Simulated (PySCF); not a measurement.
Isomers of C2H4S2. All species are isolated molecules in the gas phase. One relaxed conformer stands for each flexible species; it need not be the lowest. Strings in code marks are SMILES.

The numbers are results of PBE-D3(BJ)/def2-TZVP (PySCF 2.14.0), not measurements. All candidates: neutral, multiplicity 1. Delta-SCF ions had no search for a lower state. Excitations are Tamm–Dancoff values on a coarser integration grid. The basis has no diffuse functions, so Rydberg states are missing or too high.

```
Property                                  Result
--------------------------------------  --------
T1 excitation (TDA)                      3.59 eV
vertical ionisation energy (Delta-SCF)   8.23 eV
HOMO                                    -5.36 eV
```

**Question.** Say which member has these values.
A. `CSC=S` (C–S–C–S torsion 180°)
B. `C1SCS1`
C. `S/C=C\S` (H–S–C–C torsion 180°, C–C–S–H torsion -180°)
D. `C=C(S)S` (S–C–S–H torsion 0°, S–C–S–H torsion 180°)

**Answer.** D, `C=C(S)S` (S–C–S–H torsion 0°, S–C–S–H torsion 180°). The others give `CSC=S` (C–S–C–S torsion 180°): 2.09 eV, 8.48 eV, -5.26 eV; `C1SCS1`: 3.04 eV, 8.35 eV, -5.33 eV; `S/C=C\S` (H–S–C–C torsion 180°, C–C–S–H torsion -180°): 3.46 eV, 7.80 eV, -4.93 eV
